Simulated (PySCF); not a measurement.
HS₂, charge -1, singlet, at a GFN2-xTB geometry (a state made from the parent by changing its charge) (in this run its highest filled SCF level lies above zero, so its values depend strongly on the basis, on diffuse functions most of all); CAMB3LYP/def2-SV(P) (PySCF).

Input for PySCF:
```python
from pyscf import gto, scf, dft

mol = gto.M(
    atom='''
S     0.94876560   -0.46405471   -0.02036612
S    -0.84298599    0.49843737    0.01866237
H    -1.69247382   -0.55012270    0.02725995
''',
    basis='def2-sv(p)',
    charge=-1,
    verbose=5,
)

mf = dft.UKS(mol)
mf.xc = 'camb3lyp'
mf.kernel()
```

It wrote (shortened):

```
PySCF version 2.14.0

[INPUT] verbose = 5
[INPUT] max_memory = 4000
[INPUT] num. atoms = 3
[INPUT] num. electrons = 34
[INPUT] charge = -1
[INPUT] spin (= nelec alpha-beta = 2S) = 0
[INPUT] symmetry False subgroup None
[INPUT] Mole.unit = angstrom
[INPUT] Symbol           X                Y                Z      unit          X                Y                Z       unit  Magmom
[...]
[INPUT] ---------------- BASIS SET ----------------
[INPUT] l, kappa, [nprim/nctr], expnt,             c_1 c_2 ...
[INPUT] H
[...]
                                1.9622572         0.13796524
                                0.44453796        0.47831935
[...]
[INPUT] S
[...]
                                1381.5105503      -0.016683029937
                                313.8714758       -0.075262436116
                                88.053870623      -0.19376827038
                                27.039914905      -0.17718020803
[...]
                                4.9664522326      0.65066293018
                                2.0116242047      0.59712155354
[...]
                                61.306894736      -0.066547669241
                                19.103729887      -0.24828595903
                                6.6567720378      -0.48703847402
                                2.3959635161      -0.39337850312
[...]
nuclear repulsion = 76.0707399301236
number of shells = 18
number of NR pGTOs = 76
number of NR cGTOs = 38
basis = def2-sv(p)
ecp = {}

******** <class 'pyscf.dft.uks.UKS'> ********
method = UKS
initial guess = minao
damping factor = 0
level_shift factor = 0
DIIS = <class 'pyscf.scf.diis.CDIIS'>
diis_start_cycle = 1
diis_space = 8
diis_damp = 0
SCF conv_tol = 1e-09
SCF conv_tol_grad = None
SCF max_cycles = 50
direct_scf = True
direct_scf_tol = 1e-13
number electrons alpha = 17  beta = 17
XC library pyscf.dft.libxc version 7.1.2
    S. Lehtola, C. Steigemann, M. J. T. Oliveira, and M. A. L. Marques,  SoftwareX 7, 1–5 (2018)
XC functionals = camb3lyp
    T. Yanai, D. P. Tew, and N. C. Handy,  Chem. Phys. Lett. 393, 51 (2004)
radial grids:
    Treutler-Ahlrichs [JCP 102, 346 (1995); DOI:10.1063/1.469408] (M4) radial grids

becke partition: Becke, JCP 88, 2547 (1988); DOI:10.1063/1.454033
pruning grids: <function nwchem_prune>
grids dens level: 3
symmetrized grids: False
atomic radii adjust function: <function treutler_atomic_radii_adjust>
small_rho_cutoff = 0
Set gradient conv threshold to 3.16228e-05
[...]
 -5.75507693e+00 -5.75067845e+00 -5.74333325e+00 -5.66715809e+00
 -5.65446555e+00 -5.65336357e+00 -6.10646518e-01 -4.26593616e-01
 -2.44618053e-01 -1.50420375e-01 -1.26615004e-01 -2.14201850e-02
  1.09669709e-02  2.83085120e-01  3.08625746e-01  6.04340422e-01
  6.56634540e-01  7.37935854e-01  8.15949453e-01  8.60672345e-01
  8.66804460e-01  9.50351380e-01  9.86688551e-01  1.01659982e+00
  1.04238247e+00  1.04906186e+00  1.05695541e+00  1.06908245e+00
  1.08173613e+00  1.22030745e+00  1.25639504e+00  1.25837102e+00
  1.34570719e+00  1.58996583e+00]
multiplicity <S^2> = 1.8793429e-09  2S+1 = 1
nelec by numeric integration = [16.99999828 16.99999828]
E1 = -1261.0747686564628  E2 = 388.2478851473005  Ecoul = 440.3053455018178  Exc = -52.05746035451729
cycle= 9 E= -796.756143579039  delta_E= -4.9e-10  |g|= 6.73e-06  |ddm|= 5.1e-05
  alpha mo_energy =
[-8.86875284e+01 -8.85968796e+01 -7.78424462e+00 -7.69276211e+00
 -5.75507779e+00 -5.75067950e+00 -5.74333406e+00 -5.66715790e+00
 -5.65446598e+00 -5.65336401e+00 -6.10648451e-01 -4.26593907e-01
 -2.44617963e-01 -1.50420067e-01 -1.26615888e-01 -2.14203791e-02
  1.09669225e-02  2.83084044e-01  3.08625778e-01  6.04339750e-01
  6.56634577e-01  7.37936099e-01  8.15949273e-01  8.60671824e-01
  8.66803952e-01  9.50350337e-01  9.86687723e-01  1.01659881e+00
  1.04238190e+00  1.04906196e+00  1.05695621e+00  1.06908239e+00
  1.08173547e+00  1.22030708e+00  1.25639482e+00  1.25837126e+00
  1.34570717e+00  1.58996599e+00]
  beta  mo_energy =
[-8.86875282e+01 -8.85968797e+01 -7.78424441e+00 -7.69276221e+00
 -5.75507751e+00 -5.75067915e+00 -5.74333391e+00 -5.66715830e+00
 -5.65446603e+00 -5.65336406e+00 -6.10647787e-01 -4.26594097e-01
 -2.44618452e-01 -1.50420294e-01 -1.26615568e-01 -2.14202286e-02
  1.09669589e-02  2.83084021e-01  3.08625774e-01  6.04339304e-01
  6.56634532e-01  7.37935982e-01  8.15949493e-01  8.60672038e-01
  8.66804123e-01  9.50350742e-01  9.86688065e-01  1.01659906e+00
  1.04238243e+00  1.04906181e+00  1.05695538e+00  1.06908245e+00
  1.08173581e+00  1.22030712e+00  1.25639491e+00  1.25837113e+00
  1.34570685e+00  1.58996586e+00]
multiplicity <S^2> = 6.9931616e-10  2S+1 = 1
nelec by numeric integration = [16.99999828 16.99999828]
E1 = -1261.074776133176  E2 = 388.2478926239064  Ecoul = 440.3053534001098  Exc = -52.05746077620341
Extra cycle  E= -796.756143579146  delta_E= -1.07e-10  |g|= 3.82e-06  |ddm|= 2.28e-05
converged SCF energy = -796.756143579146  <S^2> = 6.9931616e-10  2S+1 = 1
```
